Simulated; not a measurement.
Reactions of C$_{3}$H$_{10}$Ge (`C[CH2][GeH2][CH3]`).

Computed with an electronic-structure code on PBE0-D4/def2-TZVP structures; ΔE is electronic, products minus reactants. CCSD(T)/CBS is the MP2 limit (def2-TZVPP, def2-QZVPP) plus CCSD(T) − MP2 in def2-TZVPP, frozen cores. This one scheme is used for every species. DFT in def2-TZVPP. B3LYP here is the variant with VWN-RPA as its local correlation; programs differ in this. Elements past krypton have def2 core potentials. For Ge, I, In outer-core shells are correlated without core-valence functions, which leaves a few kJ/mol of doubt a bond. Scalar relativity is left out up to krypton. Each species was taken in one conformer, which may not be the lowest.

```csv
reaction,CCSD(T)/CBS(def2) (eV)
`C[CH2][GeH2][CH3]` + `O=CO` → `[CH3][GeH2][C](=O)O` + `CC`,-0.01
`C[CH2][GeH2][CH3]` + `O=CO` → `[CH3][GeH2][O]C=O` + `CC`,?
`C[CH2][GeH2][CH3]` + `FC([SiH3])S` → `C[CH2][GeH2][SiH3]` + `CC(F)S`,-0.21
`C[CH2][GeH2][CH3]` + `NCN` → `CCNCN` + `[CH3][GeH3]`,0.50
`C[CH2][GeH2][CH3]` + `COCOC=O` → `[CH3][GeH2][O]C=O` + `CCCOC`,?
`C[CH2][GeH2][CH3]` + `BO` → `B[O][GeH2][CH3]` + `CC`,-0.50
`C[CH2][GeH2][CH3]` + `CO[Si]O` → `CO[Si]OC` + `C[CH2][GeH3]`,1.04
`C[CH2][GeH2][CH3]` + `C1=CC1` → `[CH3][GeH2][C]1=CC1` + `CC`,-0.28
`C[CH2][GeH2][CH3]` + `[F][InH][I]` → `[CH3][In]([F])[I]` + `C[CH2][GeH3]`,-0.08
`C[CH2][GeH2][CH3]` + `COB(C)O` → `COB(C)OC` + `[CH3][GeH2][CH3]`,?
```

Problem. Fill in the missing values. (Best estimate.)

Solution. The calculation gave: `C[CH2][GeH2][CH3]` + `O=CO` → `[CH3][GeH2][O]C=O` + `CC`: -0.65 eV; `C[CH2][GeH2][CH3]` + `COCOC=O` → `[CH3][GeH2][O]C=O` + `CCCOC`: -0.89 eV; `C[CH2][GeH2][CH3]` + `COB(C)O` → `COB(C)OC` + `[CH3][GeH2][CH3]`: +0.48 eV.

Largest T1 diagnostic: 0.016, for `O=CO`.

Wall-clock times of runs on species here (4 to 15 atoms): PBE0-D4/def2-TZVPP single point (25 runs), 0.3 to 7 s each on 2 to 4 threads, plus one NVIDIA H100 GPU for 3 of the runs; PBE0-D4/def2-TZVP vibrational analysis (19 runs), 9.5 s to 4.3 min each on 2 to 4 threads. They ran on various AMD EPYC, Arm Neoverse and Intel Xeon processors (where recorded). Some hosts and some GPUs were shared, and the program was a development build.
